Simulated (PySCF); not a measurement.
From one molecule to another.

First species: C8H11N.
Cartesian coordinates in Å at the GFN2-xTB level; atoms count from 1:
```
atom  x, y, z in Å
C1     2.4736    0.3595   -0.2334
C2     1.2089    0.7941   -0.9794
C3    -0.0065    0.0631   -0.4723
C4    -0.4305   -1.0915   -1.1106
C5    -1.5312   -1.8054   -0.6698
C6    -2.2311   -1.3560    0.4359
C7    -1.8224   -0.2118    1.0911
C8    -0.7093    0.5076    0.6572
N9    -0.3688    1.6855    1.3023
H10    2.6290   -0.7101   -0.3565
H11    3.3448    0.8837   -0.6210
H12    2.3946    0.5647    0.8326
H13    1.3370    0.5746   -2.0412
H14    1.0687    1.8732   -0.8822
H15    0.1158   -1.4366   -1.9776
H16   -1.8411   -2.7007   -1.1876
H17   -3.0947   -1.8984    0.7921
H18   -2.3657    0.1416    1.9570
H19   -0.7698    1.8015    2.2194
H20    0.5935    1.9721    1.2410
```

Second species: 4-isopropylpyridine, C8H11N.
Z-matrix (Å and degrees, GFN2-xTB geometry), rows numbered from 1:
```
C 
C   1  1.5301
C   2  1.5302  1  110.81
C   2  1.5072  1  110.62  3   123.03
C   4  1.3916  2  121.89  1   -61.63
C   5  1.3845  4  119.05  2  -179.98
N   6  1.3224  5  123.65  4     0.03
C   7  1.3214  6  117.52  5    -0.00
C   8  1.3856  7  123.49  6    -0.04
H   1  1.0880  2  110.45  3  -179.13
H   1  1.0872  2  110.82  3   -58.93
H   1  1.0876  2  110.16  3    60.95
H   2  1.0960  1  108.33  3  -118.67
H   3  1.0872  2  110.76  1    59.13
H   3  1.0878  2  110.19  1   -60.75
H   3  1.0881  2  110.45  1   179.29
H   5  1.0792  4  121.11  2     0.07
H   6  1.0826  5  120.90  4  -179.96
H   8  1.0825  7  115.56  6  -179.95
H   9  1.0803  4  120.55  2    -0.03
```

Levels: PBE0/pcSseg-1 for dipole moment, HOMO energy, LUMO energy and HOMO–LUMO gap; GFN2-xTB for rotational constant A and rotational constant C. Geometries: GFN2-xTB. Each species is one conformer at its optimised geometry, gas phase, non-relativistic unless stated. Electronic properties by PySCF.

The conformers computed, where there is a choice (atom-mapped SMILES and torsion angles):
- `[CH3:1][CH2:2][c:3]1[cH:4][cH:5][cH:6][cH:7][c:8]1[NH2:9]`: C1–C2–C3–C4 -94°, H–N9–C8–C7 18°, H–N9–C8–C7 156°
- `[CH3:1][CH:2]([CH3:3])[c:4]1[cH:5][cH:6][n:7][cH:8][cH:9]1`: C1–C2–C4–C5 -62°

(1) Which of the two has the higher rotational constant C, and by how much?

(2) Which of the two has the higher dipole moment, and by how much?

(3) Which of the two has the higher HOMO energy, and by how much?

(4) Which has the higher HOMO–LUMO gap?

(5) Which of the two has the higher rotational constant A, and by how much?

(6) Which has the higher LUMO energy?

## Answers

(1) The second: 1.018 GHz against 1.013 GHz, a difference of 0.005 GHz.

(2) The second: 2.82 D against 1.81 D, a difference of 1.01 D.

(3) The first: -5.81 eV against -7.24 eV, a difference of 1.43 eV.

(4) The second: 6.66 eV against 5.92 eV, a difference of 0.74 eV.

(5) The second: 3.499 GHz against 2.627 GHz, a difference of 0.872 GHz.

(6) The first: 0.11 eV against -0.58 eV, a difference of 0.69 eV.

On the first: The dipole equals about 6.0 × 10⁻³⁰ C·m (1 D = 3.33564 × 10⁻³⁰ C·m). A dipole of 1.81 D is allowed in C1, and pure rotational transitions are dipole-allowed.

On the second: In atomic units the dipole is 1.11 e·bohr (1 au = 2.5417 D).

Of two timed runs behind this (PBE0/pcSseg-1 NMR shielding; inputs of 20 atoms), the shorter took 42 s of wall time and the longer 62 s, on one thread of Arm Neoverse N1 (where recorded). Some hosts were shared, so the times are rough.
